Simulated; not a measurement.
A geometry relaxed with PBE0-D4/def2-TZVP run with an electronic-structure code, charge 0, multiplicity 1:

```xyz
10

Si     1.1672     0.2769     0.0568
H     -0.1049    -1.2159     1.6021
C     -1.0539    -0.2500    -0.0513
H     -0.4908     1.0746    -1.6310
H     -1.8868     0.4223     0.1955
H      1.7604     1.5822     0.4707
H      2.3177    -0.6147    -0.2721
N     -0.1504     0.3198    -1.0612
H     -1.4705    -1.2188    -0.3590
N     -0.0880    -0.3764     1.0496
```

### Question
Write the SMILES of this molecule.

### Answer
`C1N[SiH2]N1`
